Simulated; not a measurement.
Species: the zinc ion Zn6+. Configuration: [He] 2s2 2p5 3s2 3p6 3d7 (not the ground configuration).

All-electron calculation, scalar-relativistic Kohn-Sham, LDA (Slater exchange, Perdew-Wang correlation), spin-polarised, spherical densities, finite nucleus; open shells are filled with parallel spins first; Fermi nuclear charge, rms radius 3.9283 fm. Program: a radial shooting solver on a logarithmic mesh with Libxc functionals.

Energy parts (Ry):
total: -3487.30762
kinetic: 3542.80661
electron-nucleus: -8178.51366
Hartree: 1274.51436
exchange-correlation: -126.11492

Orbitals (lengths in bohr, moments of r in powers of bohr):
orbital  occ.  eigenvalue (Ry)       <r^4>
1s up       1        -714.4401  0.00002990
1s down     1        -714.0422  0.00002985
2s up       1        -97.82058    0.006050
2s down     1        -97.07409    0.006071
2p up       3        -87.14341    0.004376
2p down     2        -86.34076    0.004399
3s up       1        -18.79377      0.3638
3s down     1        -18.41607      0.3738
3p up       3        -15.40884      0.4265
3p down     3        -15.03054      0.4431
3d up       5         -9.78662      0.5992
3d down     2         -9.40138      0.6549

The highest occupied level is 3d down at -127.91 eV. Spin moment in Bohr magnetons: 4. The density falls to 0.001 e/bohr^3 at r = 2.08 bohr. The electron density at the nucleus is 2.53e+04 e/bohr^3 (large components only). Summed over all electrons, <r^2> = 8.255 bohr^2, which gives a Langevin (diamagnetic) susceptibility term of -6.54 x 10^-6 cm^3/mol. The spin density at the nucleus is -2.082 e/bohr^3 (1s -7.329, 2s 2.330, 3s 2.917).

The calculation behind this took 0.17 s of wall time on one thread (processor not recorded).
